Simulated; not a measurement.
All-electron atom: Fr in [Hg] 6p5.5 7s1 7p0.5 (fractional occupations, a model configuration). Calculated with a radial shooting solver on a logarithmic mesh with Libxc functionals: scalar-relativistic Kohn-Sham, exchange-only B88, spin-unpolarised, spherical densities, point nucleus.

Normalised radial functions P(r) = r R(r), r in bohr:

| r | 5d | 7s | 6d |
|---|---|---|---|
| 0.0008151 | 0.0000 | 0.0131 | 0.0000 |
| 0.00136 | 0.0000 | 0.0183 | 0.0000 |
| 0.002269 | 0.0002 | 0.0246 | 0.0000 |
| 0.003787 | 0.0006 | 0.0306 | 0.0001 |
| 0.006319 | 0.0023 | 0.0326 | 0.0004 |
| 0.01054 | 0.0087 | 0.0240 | 0.0014 |
| 0.01759 | 0.0308 | -0.0026 | 0.0049 |
| 0.02936 | 0.0963 | -0.0396 | 0.0153 |
| 0.04899 | 0.2428 | -0.0427 | 0.0386 |
| 0.0824 | 0.4116 | 0.0317 | 0.0653 |
| 0.1375 | 0.2396 | 0.0596 | 0.0373 |
| 0.2294 | -0.4290 | -0.0769 | -0.0689 |
| 0.3828 | -0.4159 | -0.0115 | -0.0605 |
| 0.6388 | 0.7443 | 0.1394 | 0.1236 |
| 1.066 | 1.0605 | -0.1483 | 0.0943 |
| 1.779 | 0.3839 | -0.1414 | -0.2029 |
| 2.968 | 0.0385 | 0.3346 | -0.4048 |
| 4.952 | 0.0007 | 0.4812 | -0.3899 |
| 8.263 | 0.0000 | 0.2170 | -0.2472 |
| 13.9 | 0.0000 | 0.0273 | -0.0869 |
| 23.19 | 0.0000 | 0.0006 | -0.0130 |

5d: eigenvalue -59.249 eV, 2 radial nodes at r = 0.169, 0.470 bohr, <r> = 1.03 bohr, 90 % of the charge inside 1.52 bohr. 7s: eigenvalue -2.612 eV, 6 radial nodes at r = 0.0169, 0.0689, 0.177, 0.392, 0.859, 2.10 bohr, <r> = 5.19 bohr, 90 % of the charge inside 7.69 bohr. 6d (empty): eigenvalue -0.631 eV, 3 radial nodes at r = 0.168, 0.459, 1.28 bohr, <r> = 5.68 bohr, 90 % of the charge inside 9.64 bohr.

Cost: the run behind this took 0.17 s of wall time on one thread (processor not recorded).
